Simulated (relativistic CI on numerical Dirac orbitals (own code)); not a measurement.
## Electric-dipole transitions in Pa2+

Computed by Dirac-Coulomb-Breit CI, KLI orbitals optimised for each configuration, a model potential for QED, valence Slater integrals scaled by 0.85, P86 correlation estimate, and configurations built on the next ion tied to the tabulated ionisation energy (semi-empirical) (own radial code, finite nucleus).

CI space (outside the closed core [Rn]): 5f²6d, 5f²7s, 5f²7p, 5f²7d, 5f²8s, 5f²6f, 5f²7f, 5f6d², 5f³, 6d³, 5f7s², 6d²7s, 5f6d7p, 6d7s², 5f7s7p, 5f6d5g, 5f6d7d, 6d²7p, 5f²8p, 5f6d8s, 5f6d8p, 6d7s7p, 5f6f7p, 6d6f7p. Levels of other configurations are missing.

```tsv
λ vac (Å)	Lower	Upper	A (s⁻¹)	E lower (cm⁻¹)	E upper (cm⁻¹)
2331.9	5f²6d ⁴K13/2 [5]	5f²7p ²I°11/2 [270]	8.84e+07	3915.3	46798.8
2359.8	5f²6d ⁴K15/2 [18]	5f²7p ⁴I°13/2 [290]	1.95e+08	7748.2	50125.1
2386.1	5f²6d ⁴H7/2 [4]	5f²7p ²G°7/2 [263]	1.44e+08	3388.7	45297.7
2418.3	5f²7s ⁴H11/2 [23]	5f²7p ⁴I°13/2 [290]	1.58e+08	8773.9	50125.1
2422.6	5f²7s ⁴H9/2 [10]	5f²7p ²I°11/2 [270]	2.35e+08	5520.2	46798.8
2433.2	5f²7s ⁴H11/2 [23]	5f²7p ²I°11/2 [284]	2.01e+08	8773.9	49872.6
2478.2	5f²7s ⁴H7/2 [12]	5f²7p ⁴G°5/2 [268]	5.14e+08	6424.8	46777.3
2486.9	5f²6d ²H11/2 [8]	5f²7p ²G°9/2 [255]	1.66e+08	4158.3	44368.8
2531.0	5f²7s ⁴F9/2 [48]	5f²7p ⁴G°11/2 [299]	3.13e+08	12276.6	51786.1
2554.3	5f²6d ⁴H9/2 [17]	5f²7p ²I°11/2 [270]	1.15e+08	7649.1	46798.8
2562.0	5f²6d ⁴K15/2 [18]	5f²7p ⁴I°13/2 [269]	1.09e+08	7748.2	46779.6
2605.7	5f²6d ⁴K13/2 [5]	5f²7p ⁴I°11/2 [251]	1.65e+08	3915.3	42292.5
2673.3	5f²6d ⁴H7/2 [4]	5f²7p ⁴G°5/2 [238]	1.30e+08	3388.7	40795.2
2715.8	5f²6d ⁴K11/2 [1]	5f²7p ⁴I°9/2 [227]	2.27e+08	0.0	36821.1
2779.4	5f²6d ⁴I11/2 [11]	5f²7p ⁴I°11/2 [251]	7.01e+07	6313.5	42292.5
2891.6	5f²6d ⁴H7/2 [4]	5f²7p ⁴H°7/2 [230]	1.33e+08	3388.7	37971.5
2919.6	5f²6d ²H9/2 [2]	5f²7p ⁴I°9/2 [227]	1.02e+08	2570.2	36821.1
3081.5	5f²7s ⁴H9/2 [10]	5f²7p ⁴H°7/2 [230]	1.12e+08	5520.2	37971.5
3194.8	5f²7s ⁴H9/2 [10]	5f²7p ⁴I°9/2 [227]	6.27e+07	5520.2	36821.1
3289.9	5f²7s ⁴H7/2 [12]	5f²7p ⁴I°9/2 [227]	9.28e+07	6424.8	36821.1
```

Terms are leading LS components. Brackets give the number of a level in order of energy, since labels repeat. The list gives strong lines, with weight on those to low levels, without configurations that were not tied to measured data, without lines whose two gauges differ by over a factor of 2.5, among the lowest 300 of 1881 levels, so that lines to higher ones, which can be the strongest, are missing, and without lines across small gaps between configurations, and without 5 lines that miss the measured interval by over 3.5 %, start from a term whose rates miss tabulated ones by over 60 %, have gauges far apart or, lacking measured levels, span too small a gap for the errors found; lines with a level outside our table were not tested and can miss by more. Levels whose partners in the same complex of configurations lie outside the list can be far off, and so can their lines. Rates are taken at the computed energies, electric ones in the length gauge.

Configurations that consist of the next ion and one excited electron were tied to the tabulated ionisation energy; Rydberg ones are usually within 1,000 to 3,000 cm⁻¹ and the lowest ones within about 6,000 (9,000 in d shells), while levels on excited terms of the next ion carry the error of that term, and the other configurations can be misplaced by 10,000 cm⁻¹ or more. Rates follow the energies as ν³ (E1, M1) or ν⁵ (E2), so rates, branching and lifetimes can be off by large factors. The fine structure of a lone outer electron comes out too small, for d and f at times inverted, and misplaced configurations move strength between like terms.

LS names give the leading component of a level, which can be under half, so a name can repeat, a term be missing and a line seem to break the LS rules.

Run time: the run behind this needed 7.7 s of wall time on one thread (processor not recorded).
